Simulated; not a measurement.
Values are calculated unless marked as measured or tabulated.
Mt, 109 electrons, occupied as [Rn] 5f14 6d7 7s2 (a chosen configuration; the ground configuration is not known). Code: a radial shooting solver on a logarithmic mesh with Libxc functionals. Model: scalar-relativistic Kohn-Sham, SCAN, spin-unpolarised, spherical densities, finite nucleus; meta-GGA in the generalised Kohn-Sham scheme; Fermi nuclear charge, rms radius 6.02 fm (estimated from 0.836 A^(1/3) + 0.57 fm). Some entries of the table are withheld. Estimate them.

orbital  occ.  eigenvalue (eV)  <1/r> (bohr^-1)  <r^2> (bohr^2)
1s          2        -178642.7            174.5       0.0001548
2s          2        -35923.17            41.25        0.002257
2p          6        -27507.86            30.23        0.002285
3s          2        -9567.646              (1)             (2)
3p          6        -7307.629              (3)         0.01720
3d         10        -5849.380            10.67         0.01465
4s          2        -2694.520            6.472         0.06550
4p          6        -1961.205            5.353         0.08154
4d         10        -1403.353            4.795             (4)
4f         14        -874.7929            4.438         0.08047
5s          2        -675.3171            3.039          0.2569
5p          6        -434.7155            2.520          0.3396
5d         10        -234.0959            2.149          0.4404
6s          2        -111.0809            1.350           1.123
6p          6         -50.5517            1.029           1.796
5f         14         -50.2910            1.682          0.7031
7s          2          -8.4767           0.4716           8.148
6d          7          -6.1230              (5)           4.641

Answer. 
(1) 3s <1/r> (bohr^-1): 14.81
(2) 3s <r^2> (bohr^2): 0.01462
(3) 3p <1/r> (bohr^-1): 11.82
(4) 4d <r^2> (bohr^2): 0.08808
(5) 6d <1/r> (bohr^-1): 0.6549

Time and hardware: the run behind this needed 0.2 s (wall time) on one thread (processor not recorded).
